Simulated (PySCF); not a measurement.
Gas-phase XPS of Al(NMe2Et)F3, computed

Compound: Al(NMe2Et)F3, C4H11AlF3N.
Bonds: Al1–N2, Al1–F18, Al1–F19, Al1–F20, N2–C3, N2–C4, N2–C5, C5–C6. Hydrogens: H7, H8, H9 on C3; H10, H11, H12 on C4; H13, H14 on C5; H15, H16, H17 on C6.

Method: PySCF 2.14.0, delta-SCF UKS SCAN, pcX-2 on the ionised atom, pcseg-1 elsewhere, spin-free X2C. Each binding energy is the total energy of the core-ionised species, with the hole localised on one atom, minus that of the ground state; both are solved self-consistently, so orbital relaxation is included.

Task: What binding energy does each computed site have?

Result: 
```json
{"atom(s)": "C6", "environment": "carbon bonded to C and 3 H", "level": "C 1s", "binding energy (eV)": "291.23", "above the level's lowest (eV)": "0.00", "count": "1"}
{"atom(s)": "C5", "environment": "carbon bonded to C, N and 2 H", "level": "C 1s", "binding energy (eV)": "292.39", "above the level's lowest (eV)": "+1.16", "count": "1"}
{"atom(s)": "C3/C4", "environment": "carbon bonded to N and 3 H", "level": "C 1s", "binding energy (eV)": "292.40", "above the level's lowest (eV)": "+1.17", "count": "2"}
{"atom(s)": "N2", "environment": "nitrogen bonded to Al and 3 C", "level": "N 1s", "binding energy (eV)": "406.94", "above the level's lowest (eV)": "0.00", "count": "1"}
{"atom(s)": "F18/F19/F20", "environment": "fluorine bonded to Al", "level": "F 1s", "binding energy (eV)": "691.12", "above the level's lowest (eV)": "0.00", "count": "3"}
{"atom(s)": "Al1", "environment": "aluminium bonded to 3 F and N", "level": "Al 1s", "binding energy (eV)": "1567.64", "above the level's lowest (eV)": "0.00", "count": "1"}
```

The listed C 1s values span 1.17 eV, from C6 (bonded to C and 3 H) to C3/C4 (bonded to N and 3 H). The values 292.39 and 292.40 eV lie too close for their order to be trusted.

Task: What is the longest wavelength that can ionise C 1s of C3/C4 vertically?

Result: λ = hc/E = 12398.42 eV Å / 292.40 eV = 42.402 Å.

Topologically equivalent atoms share the value of their first member; where this conformer doesn't relate them by symmetry, their own values could differ. Geometry: PBE0-D3(BJ)/def2-SVP, one conformer, isolated molecule.

Timing: the PySCF run behind this (20 atoms in its input) took 55 s on 2 threads of Intel Xeon 6975P-C, with a peak memory of 1 GiB. The host was shared with other jobs.
